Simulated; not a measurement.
Species: Bh3+. Configuration: [Rn] 5f14 6d4. Calculated with a radial shooting solver on a logarithmic mesh with Libxc functionals: Dirac Kohn-Sham, PBEsol, spin-unpolarised, spherical densities, point nucleus; open shells fill j = l - 1/2 first.

Spin-orbit splittings of the eigenvalues, e(l+1/2) - e(l-1/2), with zeta = 2 splitting/(2l+1) and mean radii in bohr:

| shell | occ. | splitting (eV) | zeta (eV) | <r> j=l-1/2 | <r> j=l+1/2 |
|---|---|---|---|---|---|
| 2p | 6 | 8416 | 5611 | 0.03451 | 0.04706 |
| 3p | 6 | 2014 | 1343 | 0.1074 | 0.1298 |
| 3d | 10 | 362.1 | 144.8 | 0.1109 | 0.1171 |
| 4p | 6 | 563.3 | 375.5 | 0.2445 | 0.2861 |
| 4d | 10 | 94.80 | 37.92 | 0.2781 | 0.2895 |
| 4f | 14 | 27.33 | 7.808 | 0.2696 | 0.2750 |
| 5p | 6 | 155.2 | 103.4 | 0.5075 | 0.5921 |
| 5d | 10 | 22.36 | 8.944 | 0.6346 | 0.6615 |
| 5f | 14 | 4.088 | 1.168 | 0.8213 | 0.8433 |
| 6p | 6 | 27.99 | 18.66 | 1.144 | 1.390 |
| 6d | 4 | 2.112 | 0.8448 | 1.856 | 1.959 |

Timing: the run behind this took 0.12 s (wall time) on one thread (processor not recorded).
